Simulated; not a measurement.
Q: Species: the mendelevium ion Md4+. Configuration: [Rn] 5f11. Calculated with a radial shooting solver on a logarithmic mesh with Libxc functionals: Dirac Kohn-Sham, BLYP, spin-unpolarised, spherical densities, finite nucleus; open shells are shared between the two j in proportion to 2j + 1; Fermi nuclear charge, rms radius 5.89 fm (estimated from 0.836 A^(1/3) + 0.57 fm). Some entries of the table are withheld. Estimate them.

| orbital | occ. | eigenvalue (hartree) | <r> (bohr) | r(max) (bohr) |
|---|---|---|---|---|
| 1s1/2 | 2 | -5358.928 | 0.01181 | 0.006778 |
| 2s1/2 | 2 | -1039.709 | 0.04866 | 0.04183 |
| 2p1/2 | 2 | -1007.660 | 0.03877 | (1) |
| 2p3/2 | 4 | -781.3018 | 0.05030 | (2) |
| 3s1/2 | 2 | -271.2820 | 0.1274 | 0.1188 |
| 3p1/2 | 2 | -256.2165 | 0.1188 | 0.1092 |
| 3p3/2 | 4 | -202.8028 | 0.1394 | 0.1292 |
| 3d3/2 | 4 | -179.0721 | 0.1195 | 0.09854 |
| 3d5/2 | 6 | -168.8902 | 0.1254 | 0.1037 |
| 4s1/2 | 2 | -73.95308 | 0.2746 | 0.2633 |
| 4p1/2 | 2 | -66.88616 | 0.2712 | 0.2582 |
| 4p3/2 | 4 | -52.31998 | 0.3103 | 0.2959 |
| 4d3/2 | 4 | -41.16507 | (3) | 0.2823 |
| 4d5/2 | 6 | -38.59431 | (4) | 0.2927 |
| 4f5/2 | 6 | -23.89388 | (5) | 0.2437 |
| 4f7/2 | 8 | -23.17535 | (6) | 0.2481 |
| 5s1/2 | 2 | -18.40524 | 0.5563 | 0.5344 |
| 5p1/2 | 2 | -15.45618 | (7) | 0.5443 |
| 5p3/2 | 4 | -11.63773 | (8) | 0.6187 |
| 5d3/2 | 4 | -7.31393 | 0.7111 | 0.6529 |
| 5d5/2 | 6 | -6.74795 | 0.7385 | 0.6759 |
| 6s1/2 | 2 | -3.93035 | 1.204 | 1.109 |
| 6p1/2 | 2 | -3.01358 | 1.320 | 1.192 |
| 6p3/2 | 4 | -2.36082 | 1.552 | 1.392 |
| 5f5/2 | 4.71429 | -1.96409 | 0.9881 | 0.7874 |
| 5f7/2 | 6.28571 | -1.87613 | 1.015 | 0.8034 |

A: 
(1) 2p1/2 r(max) (bohr): 0.02891
(2) 2p3/2 r(max) (bohr): 0.03909
(3) 4d3/2 <r> (bohr): 0.3037
(4) 4d5/2 <r> (bohr): 0.3148
(5) 4f5/2 <r> (bohr): 0.2970
(6) 4f7/2 <r> (bohr): 0.3023
(7) 5p1/2 <r> (bohr): 0.5719
(8) 5p3/2 <r> (bohr): 0.6534

Time and hardware: the calculation behind this needed 0.26 s of wall time on one thread (processor not recorded).
